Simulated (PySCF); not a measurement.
Geometry (Å), atoms numbered from 1 in this order:
```xyz
13

O     0.598   -1.116    1.812
C     0.472   -0.631    0.710
Si    1.842    0.601    0.085
C    -0.747   -0.928   -0.143
C    -1.622    0.296   -0.326
F    -0.906    1.300   -0.942
H     1.542    1.943    0.663
H     3.143    0.106    0.621
H     1.901    0.682   -1.403
H    -1.324   -1.724    0.354
H    -0.420   -1.287   -1.134
H    -2.498    0.060   -0.952
H    -1.978    0.674    0.647
```

Geometry: PBE0-D3(BJ)/def2-SVP; GIAO shifts from PySCF, gas phase, non-relativistic, averaged over equivalent atoms.

At B97-2/pcSseg-1 (144 basis functions, 20 s wall time on 1 thread of an Arm Neoverse V1, shared host):
```json
{"atoms": "O1", "δ (ppm)": "852.4"}
{"atoms": "C2", "δ (ppm)": "238.6"}
{"atoms": "C5", "δ (ppm)": "82.2"}
{"atoms": "C4", "δ (ppm)": "54.8"}
{"atoms": "Si3", "δ (ppm)": "-80.8"}
{"atoms": "F6", "δ (ppm)": "-235.0"}
{"atoms": "H12/H13", "δ (ppm)": "4.67"}
{"atoms": "H7/H8/H9", "δ (ppm)": "3.92"}
{"atoms": "H10/H11", "δ (ppm)": "2.61"}
```

Referencing at the same level of theory: $^{17}$O (331.62 ppm) vs H2O; $^{13}$C (183.69 ppm), $^{29}$Si (357.41 ppm), $^{1}$H (31.38 ppm) against TMS; CFCl3 for $^{19}$F (178.12 ppm).

Estimate the result of repeating the calculation with PBE0/pcSseg-1.

Results:


```csv
atoms,δ at PBE0/pcSseg-1,change
O1,885.7,+33.3
C2,243.8,+5.2
C5,82.8,+0.6
C4,56.0,+1.2
Si3,-82.8,-2.0
F6,-238.2,-3.2
H12/H13,4.69,+0.02
H7/H8/H9,4.01,+0.09
H10/H11,2.62,+0.01
```

Scale: $^{17}$O (σ = 334.56 ppm) against H2O; $^{13}$C (σ = 184.41 ppm), $^{29}$Si (σ = 351.99 ppm), $^{1}$H (σ = 31.27 ppm) vs TMS; $^{19}$F (σ = 177.25 ppm) against CFCl3 (reference shieldings calculated alike).

The largest change is at O1 (carbonyl oxygen). Cost: 144 basis functions, 24 s wall time on 1 thread of an Arm Neoverse V1, shared host. The order of the carbon signals is the same at both levels.

Unscaled 19F shifts against computed CFCl3 carry errors that often reach 10 to 50 ppm. Unscaled 17O shifts of doubly bonded oxygen tend to come out too high, by tens of ppm or more. Experimental scales use liquid or dissolved standards, which lie at an offset from isolated H2O (liquid H2O: subtract about 36 ppm).
